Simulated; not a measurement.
Nudged elastic band run: F$_{4}$GeH$_{2}$

input.yaml

```yaml
crystal:
  periodic: [false, false, false]
  atoms:
    - { symbol: Ge, position_ang: [0.466002, 0.0, -0.123257] }
    - { symbol: F, position_ang: [0.569726, 0.0, 1.595847] }
    - { symbol: F, position_ang: [2.054828, -3.0e-06, -0.786949] }
    - { symbol: F, position_ang: [-0.374369, 1.406032, -0.652683] }
    - { symbol: F, position_ang: [-0.374375, -1.406028, -0.652683] }
    - { symbol: H, position_ang: [-2.915496, -1.3e-05, 1.230355] }
    - { symbol: H, position_ang: [-2.496115, 1.0e-05, 1.853171] }
basis:
  gaussian: { orbitals: def2-mTZVP }
hamiltonian:
  xc: pbe
neb:
  order_check: false
  images: 5
  f_tol: 0.03
  max_iterations: 60
  final_atoms:
    - { symbol: Ge, position_ang: [-0.63829111, 0.0006159, -0.51572428] }
    - { symbol: F, position_ang: [-0.58127058, -0.00138185, 2.87346612] }
    - { symbol: F, position_ang: [0.75858973, 0.00127294, 0.55464968] }
    - { symbol: F, position_ang: [-0.42742627, 1.39322726, -1.52529484] }
    - { symbol: F, position_ang: [-0.42824795, -1.39393143, -1.52277328] }
    - { symbol: H, position_ang: [-1.95466206, 0.00172039, 0.25732075] }
    - { symbol: H, position_ang: [0.20150925, -0.00152522, 2.34215685] }
  initial_path:
    images:
      - { positions_ang: [[0.466002, 0.0, -0.123257], [0.569726, 0.0, 1.595847], [2.054828, -3.0e-06, -0.786949], [-0.374369, 1.406032, -0.652683], [-0.374375, -1.406028, -0.652683], [-2.915496, -1.3e-05, 1.230355], [-2.496115, 1.0e-05, 1.853171]] }
      - { positions_ang: [[0.31246478, -2.2e-07, -0.07989682], [0.37115062, 1.9e-07, 1.74275828], [1.90256903, -2.51e-06, -0.70063687], [-0.50863413, 1.39432109, -0.62337083], [-0.50863845, -1.39431891, -0.62337029], [-2.53000383, -8.57e-06, 1.00787215], [-2.10870702, 6.91e-06, 1.74044539]] }
      - { positions_ang: [[0.15892757, -4.3e-07, -0.03653664], [0.17257524, 3.9e-07, 1.88966955], [1.75031007, -2.02e-06, -0.61432474], [-0.64289926, 1.38261019, -0.59405867], [-0.6429019, -1.38260981, -0.59405757], [-2.14451166, -4.13e-06, 0.78538929], [-1.72129905, 3.82e-06, 1.62771977]] }
      - { positions_ang: [[0.00539035, -6.5e-07, 0.00682354], [-0.02600015, 5.8e-07, 2.03658083], [1.5980511, -1.52e-06, -0.52801261], [-0.77716439, 1.37089928, -0.5647465], [-0.77716535, -1.37090072, -0.56474486], [-1.75901949, 3.0e-07, 0.56290644], [-1.33389107, 7.2e-07, 1.51499416]] }
      - { positions_ang: [[-0.20917014, 0.00020487, -0.16735906], [-0.21109029, -0.00046023, 2.31554259], [1.31823065, 0.0004233, -0.16712518], [-0.66058502, 1.37834194, -0.88492928], [-0.66085955, -1.37857762, -0.88408767], [-1.82423368, 0.00057366, 0.46104454], [-0.82209097, -0.00050792, 1.79071506]] }
      - { positions_ang: [[-0.42373062, 0.00041038, -0.34154167], [-0.39618043, -0.00092104, 2.59450436], [1.03841019, 0.00084812, 0.19376225], [-0.54400565, 1.3857846, -1.20511206], [-0.54455375, -1.38625452, -1.20343047], [-1.88944787, 0.00114703, 0.35918265], [-0.31029086, -0.00101657, 2.06643595]] }
      - { positions_ang: [[-0.63829111, 0.0006159, -0.51572428], [-0.58127058, -0.00138185, 2.87346612], [0.75858973, 0.00127294, 0.55464968], [-0.42742627, 1.39322726, -1.52529484], [-0.42824795, -1.39393143, -1.52277328], [-1.95466206, 0.00172039, 0.25732075], [0.20150925, -0.00152522, 2.34215685]] }
```

Run as:

```bash
$ dft run input.yaml --threads 4 --pin off --max-ram 5120MiB --backend cpu --events-out ev --progress --plain --runs-dir out
```

Output, in part (warnings, iteration lines, the closing report on the highest movable image, with atoms numbered from 0):

```
NEB end point (image 0): max|allowed force component| = 9.295e-3 eV/Å (the criterion of neb.relax_end_points is 1.000e-2)
NEB end point (image 6): max|allowed force component| = 5.921e-3 eV/Å (the criterion of neb.relax_end_points is 1.000e-2)
NEB iter   1: max|band force component| = 1.276e2 eV/Å  barrier→ = 16.4486 eV  barrier← = 16.3867 eV  Δτ_max = 0.2000 Å  (187 SCF iters)
NEB iter   2: max|band force component| = 3.439e1 eV/Å  barrier→ = 4.5289 eV  barrier← = 4.4670 eV  Δτ_max = 0.2000 Å  (166 SCF iters)
NEB iter   3: max|band force component| = 2.046e1 eV/Å  barrier→ = 2.1787 eV  barrier← = 2.1168 eV  Δτ_max = 0.1979 Å  (159 SCF iters)
NEB iter   4: max|band force component| = 8.303e0 eV/Å  barrier→ = 2.1699 eV  barrier← = 2.1079 eV  Δτ_max = 0.1956 Å  (152 SCF iters)
NEB iter   5: max|band force component| = 3.416e0 eV/Å  barrier→ = 1.8478 eV  barrier← = 1.7859 eV  Δτ_max = 0.2000 Å  (154 SCF iters)
NEB iter   6: max|band force component| = 3.536e0 eV/Å  barrier→ = 1.2541 eV  barrier← = 1.1922 eV  Δτ_max = 0.0995 Å  (153 SCF iters)
NEB iter   7: max|band force component| = 1.430e0 eV/Å  barrier→ = 1.2053 eV  barrier← = 1.1434 eV  Δτ_max = 0.0996 Å  (148 SCF iters)
NEB iter   8: max|band force component| = 5.676e-1 eV/Å  barrier→ = 1.2997 eV  barrier← = 1.2378 eV  Δτ_max = 0.2000 Å  (147 SCF iters)
NEB iter   9: max|band force component| = 1.179e0 eV/Å  barrier→ = 1.6523 eV  barrier← = 1.5904 eV  Δτ_max = 0.0986 Å  (160 SCF iters)
NEB iter  10: max|band force component| = 8.054e-1 eV/Å  barrier→ = 1.6990 eV  barrier← = 1.6371 eV  CI = image 2  Δτ_max = 0.2000 Å  (145 SCF iters)
NEB iter  11: max|band force component| = 9.331e-1 eV/Å  barrier→ = 1.9071 eV  barrier← = 1.8452 eV  CI = image 2  Δτ_max = 0.2000 Å  (159 SCF iters)
NEB iter  12: max|band force component| = 2.354e0 eV/Å  barrier→ = 1.8021 eV  barrier← = 1.7402 eV  CI = image 2  Δτ_max = 0.1007 Å  (156 SCF iters)
NEB iter  13: max|band force component| = 4.376e-1 eV/Å  barrier→ = 1.7977 eV  barrier← = 1.7358 eV  CI = image 2  Δτ_max = 0.1921 Å  (149 SCF iters)
NEB iter  14: max|band force component| = 4.703e-1 eV/Å  barrier→ = 1.7872 eV  barrier← = 1.7252 eV  CI = image 2  Δτ_max = 0.0994 Å  (152 SCF iters)
NEB iter  15: max|band force component| = 7.997e-1 eV/Å  barrier→ = 1.7712 eV  barrier← = 1.7093 eV  CI = image 2  Δτ_max = 0.0505 Å  (145 SCF iters)
NEB iter  16: max|band force component| = 2.175e-1 eV/Å  barrier→ = 1.7706 eV  barrier← = 1.7087 eV  CI = image 2  Δτ_max = 0.0990 Å  (137 SCF iters)
NEB iter  17: max|band force component| = 7.021e-2 eV/Å  barrier→ = 1.7706 eV  barrier← = 1.7087 eV  CI = image 2  Δτ_max = 0.1763 Å  (129 SCF iters)
NEB iter  18: max|band force component| = 9.853e-2 eV/Å  barrier→ = 1.7706 eV  barrier← = 1.7087 eV  CI = image 2  Δτ_max = 0.0929 Å  (128 SCF iters)
NEB iter  19: max|band force component| = 1.244e-1 eV/Å  barrier→ = 1.7706 eV  barrier← = 1.7087 eV  CI = image 2  Δτ_max = 0.0457 Å  (119 SCF iters)
NEB iter  20: max|band force component| = 4.376e-1 eV/Å  barrier→ = 1.7706 eV  barrier← = 1.7087 eV  CI = image 2  Δτ_max = 0.0230 Å  (119 SCF iters)
NEB iter  21: max|band force component| = 1.039e-1 eV/Å  barrier→ = 1.7706 eV  barrier← = 1.7087 eV  CI = image 2  Δτ_max = 0.0459 Å  (116 SCF iters)
NEB iter  22: max|band force component| = 4.639e-2 eV/Å  barrier→ = 1.7706 eV  barrier← = 1.7087 eV  CI = image 2  Δτ_max = 0.0691 Å  (111 SCF iters)
NEB iter  23: max|band force component| = 7.725e-2 eV/Å  barrier→ = 1.7706 eV  barrier← = 1.7087 eV  CI = image 2  Δτ_max = 0.0342 Å  (114 SCF iters)
NEB iter  24: max|band force component| = 2.806e-2 eV/Å  barrier→ = 1.7706 eV  barrier← = 1.7087 eV  CI = image 2  Δτ_max = 0.0000 Å  (257 SCF iters)
Total energy: -67405.40421369 eV, -2477.1029158293 hartree
Atom 0 at    -0.239857     0.001309    -0.038257 Å, force     0.000207    -0.000093    -0.000434 eV/Å
Atom 1 at    -0.016670    -0.012211     1.940226 Å, force     0.000218     0.000834     0.000687 eV/Å
Atom 2 at     1.484112     0.007021    -0.213715 Å, force     0.000126    -0.000398    -0.000037 eV/Å
Atom 3 at    -0.670427     1.481497    -0.839811 Å, force    -0.000131     0.000262     0.000414 eV/Å
Atom 4 at    -0.667274    -1.484901    -0.829080 Å, force    -0.000082    -0.000295    -0.000529 eV/Å
Atom 5 at    -1.793347     0.008923     0.806601 Å, force    -0.000088    -0.000204     0.000231 eV/Å
Atom 6 at    -1.166336    -0.001640     1.637837 Å, force    -0.000250    -0.000106    -0.000331 eV/Å
Dipole moment:    -0.392215     0.002321     0.302148 e Å
```

The run converged. Neighbouring images differ by up to 1.6 eV, so the band resolves the path poorly. A vibrational analysis at the climbing image gives one clearly imaginary mode, 1128i cm⁻¹: a first-order saddle point. The orbitals stay closed-shell, which can raise the energy where a bond breaks towards radicals; this wasn't checked here.

Final band (atoms are numbered from 1 in the order of the input):

```json
{"image": "0", "path coordinate (Å)": "0.00", "energy (eV)": "0.00", "Ge1–F2 (Å)": "1.72", "H6–H7 (Å)": "0.75", "Ge1–H6 (Å)": "3.64"}
{"image": "1", "path coordinate (Å)": "1.17", "energy (eV)": "0.15", "Ge1–F2 (Å)": "1.73", "H6–H7 (Å)": "0.75", "Ge1–H6 (Å)": "2.64"}
{"image": "2", "path coordinate (Å)": "2.34", "energy (eV)": "1.77", "Ge1–F2 (Å)": "1.99", "H6–H7 (Å)": "1.04", "Ge1–H6 (Å)": "1.77"}
{"image": "3", "path coordinate (Å)": "3.48", "energy (eV)": "0.61", "Ge1–F2 (Å)": "2.74", "H6–H7 (Å)": "1.78", "Ge1–H6 (Å)": "1.54"}
{"image": "4", "path coordinate (Å)": "4.62", "energy (eV)": "0.25", "Ge1–F2 (Å)": "3.21", "H6–H7 (Å)": "2.78", "Ge1–H6 (Å)": "1.53"}
{"image": "5", "path coordinate (Å)": "5.76", "energy (eV)": "0.16", "Ge1–F2 (Å)": "3.33", "H6–H7 (Å)": "3.26", "Ge1–H6 (Å)": "1.52"}
{"image": "6", "path coordinate (Å)": "6.90", "energy (eV)": "0.06", "Ge1–F2 (Å)": "3.39", "H6–H7 (Å)": "3.00", "Ge1–H6 (Å)": "1.53"}
```

Time of the run: 110 s on 4 threads of Intel(R) Xeon(R) Platinum 8375C CPU @ 2.90GHz (Ice Lake), with other jobs on the host, peak memory 0.17 GiB.
